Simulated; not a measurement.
Relaxations of different proposals for one formula. W(O)3, drawn as [O]=[W](=[O])=[O]. Multiplicity 1 throughout.

Atoms are numbered as in this geometry, which each start damages in one way:

```xyz
4

W      0.0004     0.0016     0.0023
O      1.5509    -0.3710    -0.6719
O     -0.5566    -0.8390     1.4099
O     -0.9947     1.2084    -0.7402
```
Charge 0, spin multiplicity 1.

Method: PBE0/def2-TZVP with def2 ECPs, restricted as run.

|  | start | first stationary point | final structure | point group | ΔE (kcal/mol) |
|---|---|---|---|---|---|
| A | every atom displaced at random, sigma 0.40 A | minimum | same bonds | C3v | 0.0 |
| B | every atom displaced at random, sigma 0.10 A | minimum | same bonds | C3v | 0.0 |
| C | all coordinates scaled by 0.88 | minimum | same bonds | C3v | 0.0 |
| D | every atom displaced at random, sigma 0.30 A | minimum | same bonds | C3v | 0.0 |
| E | bond W1-O4 stretched by 1.4 A | minimum | same bonds | C3v | 0.0 |
| F | positions of W1 and O2 exchanged | minimum | formed O–O (bonds: 1 O–O, 3 O–W) | Cs | 107.7 |
| G | bond W1-O2 stretched by 0.5 A | minimum | same bonds | C3v | 0.0 |

ΔE is the electronic energy of the final structure above the lowest one found. Bonds are judged by distance (1.2 times the sum of covalent radii, 1.32 for bridging hydrogen, 1.5 where pieces are held stiffly; atoms across a flat four-ring of two O, N, S or halogen bridges, and doubly bridged s-block atoms, are not joined). An optimiser finds the nearest stationary point, so a lower structure may exist.
Spin–orbit coupling is left out, which matters for heavy atoms.
